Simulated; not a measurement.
Reaction (redistribution): `B[TeH]` + `N#COC(F)[SiH3]` → `FC([SiH3])[TeH]` + `BOC#N`

Program: an electronic-structure code. Geometries: PBE0-D4/def2-TZVP. ΔE: electronic, gas phase. CBS: MP2 limit from def2 TZ/QZ plus the TZ coupled-cluster correction, frozen cores. Functionals use def2-TZVPP. def2 core potentials past Kr. For Te outer-core shells are correlated without core-valence functions, which leaves a few kJ/mol of doubt a bond. One conformer a species, not always the lowest.

(1) Is it downhill or uphill in electronic energy at CCSD(T)/CBS, and by how much? (Best estimate.)

(2) What do these levels give: r2SCAN-D4, PBE0-D4, PBE0, SCS-MP2/def2-TZVPP, MP2/def2-QZVPP, HF/CBS(def2)? (An estimate is asked.)

Largest T1 diagnostic among the species: 0.016.

Answers

(1) The program gave: Downhill: ΔE = -77.9 kJ/mol.

(2) Computed: r2SCAN-D4 -67.5, PBE0-D4 -67.8, PBE0 -65.8, SCS-MP2/def2-TZVPP -76.5, MP2/def2-QZVPP -81.4, HF/CBS(def2) -73.2 kJ/mol.

The D4 term adds −4.3 kJ/mol with B3LYP and −2.1 kJ/mol with PBE0; it sums over pairs of atoms, weighted by their polarisabilities, and B3LYP, whose exchange is more repulsive, gets the larger term.

B3LYP here is the variant with VWN-RPA as its local correlation; programs differ in this.

Wall times of runs on species here (5 to 10 atoms): PBE0-D4/def2-TZVPP single point (4 runs), 1.1 to 3.7 s each on 2 to 4 threads; CCSD(T)/def2-QZVPP single point, 7.5 min on 2 threads. They ran on Arm Neoverse V1 or virtual AMD Turin. The hosts were shared, so the times are rough. The program was a development build.
